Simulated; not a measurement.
AlClFHZn. Total charge 0; spin multiplicity 1. The bonds changed during the relaxation, so this is another structure than the one it started from.

```xyz
5

F    -0.1358    0.2047   -1.7441
Al    0.1439    0.4359   -0.1330
Cl    2.0045   -0.2050    0.6043
Zn   -1.2935   -1.9137    0.6093
H    -0.7191    1.4781    0.6634
```

Problem. List the harmonic frequencies (cm⁻¹, unscaled) at PBE0-D4/def2-TZVP. (Best estimate.)

Solution. Computed: 57, 85, 149, 202, 484, 509, 635, 834, 1978.

Problem. Is this a minimum?

Solution. Yes, all 9 modes are real.

Problem. Give the ideal-gas thermochemistry at 298.15 K and 1 bar (rigid rotor, harmonic oscillator; point group C1, symmetry number 1).

Solution. Zero-point energy 29.5 kJ/mol; H(298) − E = 48.5 kJ/mol; entropy 353.7 J/(mol·K), of which translation 171.2, rotation 119.6, vibration 63.0; G(298) − E = -57.0 kJ/mol. Modes under 100 cm⁻¹ are hindered rotations or soft bends, so the harmonic entropy is rough.

Problem. Rotational constants (cm⁻¹)?

Solution. 0.1159, 0.04487, 0.03477.

Wall-clock times of runs on this molecule (5 atoms): PBE0-D4/def2-TZVP relaxation, 21 s; PBE0-D4/def2-TZVP vibrational analysis, 78 s. They ran on 2 threads of Arm Neoverse V2. The hosts were shared, and the program was a development build.
